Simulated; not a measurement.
The gradient vanishes at this geometry of Sn2H6 (point group D3h).

```xyz
8

Sn     0.0000     0.0000    -1.3856
Sn     0.0000     0.0000     1.3856
H      1.5971     0.0000    -1.9892
H     -0.7985     1.3832    -1.9892
H     -0.7985    -1.3832    -1.9892
H      1.5971     0.0000     1.9892
H     -0.7985     1.3832     1.9892
H     -0.7985    -1.3832     1.9892
```
Charge 0, spin multiplicity 1.

Q: Minimum or saddle, according to PBE0-D3(BJ)/def2-TZVP with def2 ECPs, restricted?

A: First-order saddle, 64i cm⁻¹. Vibrational wavenumbers (cm⁻¹): 64i, 181, 309, 309, 439, 439, 629, 711, 728, 728, 734, 734, 1932, 1938, 1938, 1939, 1945, 1945. The imaginary mode moves all six H atoms equally: it is the torsion about the Sn–Sn bond. Stepping along it and relaxing lowers the energy by 0.31 kcal/mol: the network is kept, and the end is three-dimensional, 7 bonds (2 Sn with 4 neighbours), SMILES [SnH3][SnH3] (that point against this one: another conformation, H–Sn–Sn–H torsions 60° against 0/120°), and the point group is then D3d (minimum). The finite-difference Hessian keeps the D3 coordination weights fixed. Spin–orbit coupling is left out, which matters for heavy atoms.
